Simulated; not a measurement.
Consider the formal exchange of groups at the Si–O bond: `C[Si](O)(Cl)Cl` + acetylene → `C#C[Si](C)(Cl)Cl` + H₂O.

Isolated molecules relaxed with PBE0-D4/def2-TZVP; ΔE leaves out vibrations. CCSD(T)/CBS is the MP2 limit (def2-TZVPP, def2-QZVPP) plus CCSD(T) − MP2 in def2-TZVPP, frozen cores. This one scheme is used for every species. DFT in def2-TZVPP. Each species was taken in one conformer, which may not be the lowest.

`C[Si](O)(Cl)Cl`:

Z-matrix (Å, degrees):
```
C
Si 1 1.837
H 1 1.092 2 109.9
H 1 1.091 2 110.5 3 -120.1
H 1 1.092 2 109.9 3 119.8
O 2 1.626 1 108.7 3 -59.9
Cl 2 2.051 1 110.9 3 61.1
Cl 2 2.051 1 110.9 3 179.1
H 6 0.959 2 118.7 1 180.0
```

`C#C`:

Cartesian coordinates in Å:
```
C -0.188 0.321 -0.469
C 0.188 -0.321 0.469
H -0.523 0.891 -1.304
H 0.523 -0.891 1.304
```

`C#C[Si](C)(Cl)Cl`:

Cartesian coordinates in Å:
```
C 0.802 -0.174 -2.501
C 0.514 0.187 -1.388
Si 0.064 0.677 0.299
C -0.610 -0.734 1.275
Cl -1.325 2.173 0.176
Cl 1.736 1.425 1.210
H 1.058 -0.488 -3.487
H 0.135 -1.530 1.344
H -0.870 -0.406 2.283
H -1.505 -1.129 0.790
```

H₂O:

```xyz
3

O    -0.200   -0.218    0.253
H     0.531    0.374    0.442
H    -0.331   -0.157   -0.695
```

Q: Is it downhill or uphill in electronic energy at CCSD(T)/CBS, and by how much? (Best estimate.)

A: The calculation gave: Uphill: ΔE = +71.3 kJ/mol.

Q: What do these levels give: PBE-D4, r2SCAN-D4, PBE0-D4, CAM-B3LYP-D4, r2SCANh, r2SCAN0, BHLYP, RPA@PBE/def2-TZVPP, MP2/def2-SVP, SCS-MP2/def2-TZVPP, HF/def2-QZVPP, SCS-MP2/def2-QZVPP? (Estimate.)

A: Computed: PBE-D4 66.2, r2SCAN-D4 75.7, PBE0-D4 69.3, CAM-B3LYP-D4 81.5, r2SCANh 77.4, r2SCAN0 78.4, BHLYP 84.1, RPA@PBE/def2-TZVPP 69.3, MP2/def2-SVP 69.4, SCS-MP2/def2-TZVPP 71.1, HF/def2-QZVPP 89.3, SCS-MP2/def2-QZVPP 70.7 kJ/mol.

Largest T1 diagnostic among the species: 0.013.

The D4 term adds −4.5 kJ/mol with B3LYP and −2.8 kJ/mol with PBE0; it sums over pairs of atoms, weighted by their polarisabilities, and B3LYP, whose exchange is more repulsive, gets the larger term. From BLYP to BHLYP (50 % exact exchange), in def2-TZVPP and without D4, ΔE moves by +7.4 kJ/mol. Leaving LDA and LC-ωPBE aside and taking each functional with its dispersion term where it has one, the values, not all of them listed here, spread over 17.9 kJ/mol, from revPBE-D4 to CAM-B3LYP-D4. LDA lies +6.4 kJ/mol from PBE without D4.

B3LYP here is the variant with VWN-RPA as its local correlation; programs differ in this.

Wall-clock times of runs on species here (3 to 10 atoms): revPBE-D4/def2-TZVPP single point (4 runs), 0.2 to 3.5 s each on 2 to 4 threads; PBE0-D4/def2-TZVPP single point (4 runs), 0.2 to 6 s each on 2 to 4 threads; B3LYP-D4/def2-TZVPP single point (4 runs), 0.25 to 9 s each on 2 to 4 threads; LC-wPBE/def2-TZVPP single point (2 runs), 2.7 to 5.5 s each on 4 threads; MP2/def2-QZVPP single point (2 runs), 21 to 35 s each on 4 threads; CCSD(T)/def2-TZVPP single point (4 runs), 0.3 s to 3.5 min each on 2 to 4 threads. They ran on Arm Neoverse V1 or Arm Neoverse V2 (where recorded). Some hosts were shared, so the times are rough. The program was a development build.
